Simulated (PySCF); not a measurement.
H$_{9}$Si$_{4}$, charge +1, singlet, geometry from GFN2-xTB (a state made from the parent by changing its charge), atoms displaced at random by about 0.08 Å a coordinate.

PySCF was given this input:
```python
from pyscf import gto, scf

mol = gto.M(
    atom='''
Si    0.004080    2.130080    0.161978
Si   -0.097759   -0.045619   -0.515101
Si   -1.927926   -1.133541    0.255982
Si    2.143679   -0.767188   -0.064809
H    -0.316234    3.422063   -0.564333
H    -0.084906    2.585970    1.479184
H    -0.291267    0.119767   -2.054473
H    -2.075582   -2.467884   -0.235388
H    -3.321394   -0.318828    0.110967
H    -1.766037   -1.315064    1.829315
H     2.301994   -2.263767   -0.594453
H     3.128966    0.053319   -0.741428
H     2.204649   -0.964577    1.409144
''',
    basis='6-31g',
    charge=1,
    spin=0,
    verbose=4,
)

mf = scf.RHF(mol)
mf.kernel()
g = mf.nuc_grad_method()
grad = g.kernel()
```

Q: What Mulliken (on the basis functions themselves) charges in atom order does HF/6-31G, gradient (PySCF) give?

A: Si1 0.85, Si2 -0.20, Si3 0.62, Si4 0.63, H5 -0.06, H6 -0.09, H7 -0.07, H8 -0.09, H9 -0.11, H10 -0.12, H11 -0.09, H12 -0.13, H13 -0.12

Q: Give the HOMO-LUMO gap at the level HF/6-31G, gradient.

A: 9.13 eV

Q: Predict the nuclear repulsion energy from HF/6-31G, gradient.

A: 316.3165 Eh

Q: Give the total energy at the level HF/6-31G, gradient.

A: -1160.4033 Eh

Q: What number of basis functions does HF/6-31G, gradient give?

A: 70

Q: Roughly what does it cost on one core?

A: roughly 30 core-seconds.
